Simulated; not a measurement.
Reactions of ClGeH5Sn (`[Cl][SnH2][GeH3]`).

Isolated molecules relaxed with PBE0-D4/def2-TZVP; ΔE leaves out vibrations. CCSD(T)/CBS adds triple-zeta CCSD(T) − MP2 to the extrapolated MP2 energy (def2 sets, frozen cores). This one scheme is used for every species. DFT in def2-TZVPP. B3LYP here is the variant with VWN-RPA as its local correlation; programs differ in this. Elements past krypton have def2 core potentials. For Ge, In, Sn outer-core shells are correlated without core-valence functions, which leaves a few kJ/mol of doubt a bond. Scalar relativity is left out up to krypton. Each species was taken in one conformer, which may not be the lowest.

```
                                                                                   reaction  MP2/CBS(def2) (eV)  B3LYP-D4 (eV)  CCSD(T)/CBS(def2) (eV)
            `[Cl][SnH2][GeH3]` + `[CH3][AlH][S]CF` → `FC[S][SnH2][Cl]` + `[CH3][AlH][GeH3]`                0.81           0.77                    0.77
                                     `[Cl][SnH2][GeH3]` + HCl → `[Cl][GeH3]` + `[Cl][SnH3]`               -0.14          -0.20                   -0.15
`[Cl][SnH2][GeH3]` + `[CH3][In]([NH2])[NH2]` → `[NH2][SnH2][Cl]` + `[CH3][In]([NH2])[GeH3]`               -0.02          -0.07                   -0.03
                                     `[Cl][SnH2][GeH3]` + CH₃OH → `O[CH2][SnH2][Cl]` + GeH₄                0.81           0.81                    0.79
```

Largest T1 diagnostic: 0.013, for `[CH3][In]([NH2])[NH2]`.

Wall-clock times of runs on species here (2 to 12 atoms): PBE0-D4/def2-TZVPP single point (13 runs), 0.2 to 7 s each on 2 to 4 threads, plus one NVIDIA H100 GPU for one of the runs; PBE0-D4/def2-TZVP vibrational analysis (9 runs), 1.5 s to 3.9 min each on 2 to 4 threads, plus one NVIDIA H100 GPU for one of the runs. They ran on various AMD EPYC and Arm Neoverse processors (where recorded). Some hosts and some GPUs were shared, and the program was a development build.
